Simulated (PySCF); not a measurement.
**NMR parameters of CoCp(C2F4)2**

CoCp(C2F4)2, C9H5CoF8, point group C1.

Bonds: Co1-C2, Co1-C3, Co1-C4, Co1-C5, Co1-C6, Co1-C12, Co1-C15, Co1-C18, Co1-C21, C2-C3, C2-C6, C3-C4, C4-C5, C5-C6, C12-F13, C12-F14, C12-C15, C15-F16, C15-F17, C18-F19, C18-F20, C18-C21, C21-F22, C21-F23. C2 carries H7; C3 carries H8; C4 carries H9; C5 carries H10; C6 carries H11.

GIAO calculations in PySCF on the PBE0-D3(BJ)/def2-SVP structure: isolated species, non-relativistic, equivalent atoms averaged; basis pcSseg-1 (pcSseg-2 on Co).

(1) Give the isotropic shieldings (ppm) with B3LYP, PBE, PBE0.

(2) And the chemical shifts, against references computed in the same way?

(3) Which part of the shielding of Co1 depends on the functional?

Answers

(1) 
| atoms | environment | B3LYP | PBE | PBE0 |
| --- | --- | --- | --- | --- |
| Co1 | Co bonded to 9 C | -3480 | -2470 | -3690 |
| F13/F14/F16/F17/F19/F20/F22/F23 | fluorine bonded to C | 294.0 | 267.8 | 300.0 |
| C12/C15/C18/C21 | carbon bonded to C, Co, 2 F | 42.3 | 40.6 | 50.4 |
| C2/C3/C4/C5/C6 | carbon bonded to 2 C, Co, H | 79.0 | 79.9 | 86.1 |
| H7/H8/H9/H10/H11 | hydrogen on a carbon bonded to 2 C, Co | 26.34 | 26.15 | 26.18 |
| HOMO–LUMO gap (eV) | – | 4.89 | 3.12 | 5.38 |

(2) 
```tsv
atoms	nucleus, reference	B3LYP	PBE	PBE0
F13/F14/F16/F17/F19/F20/F22/F23	¹⁹F, CFCl3	-122.1	-123.0	-122.7
C12/C15/C18/C21	¹³C, TMS	136.9	139.4	134.0
C2/C3/C4/C5/C6	¹³C, TMS	100.3	100.1	98.3
H7/H8/H9/H10/H11	¹H, TMS	5.05	5.04	5.09
```

(3) Diamagnetic: B3LYP 2183, PBE 2183, PBE0 2184 ppm; paramagnetic: B3LYP -5663, PBE -4653, PBE0 -5874 ppm. The diamagnetic part, set mainly by inner electrons, hardly moves; the paramagnetic part goes with low-lying magnetically allowed excitations and carries the spread.

The averaged H atoms aren't alike in the static structure (σ from 25 to 27 ppm); the average presumes fast exchange among these sites. Unscaled 19F shifts against computed CFCl3 carry errors that often reach 10 to 50 ppm.

Wall time of the runs with 23 atoms in the input: B3LYP/pcSseg-1 Co:pcSseg-2 NMR shielding, 1.8 min; PBE0/pcSseg-1 Co:pcSseg-2 NMR shielding, 2.7 min; PBE/pcSseg-1 Co:pcSseg-2 NMR shielding, 5.5 min. They ran on 2 threads of AMD EPYC 9R45. Each time covers all that its run computed. The hosts were shared with other jobs, which can slow a run.
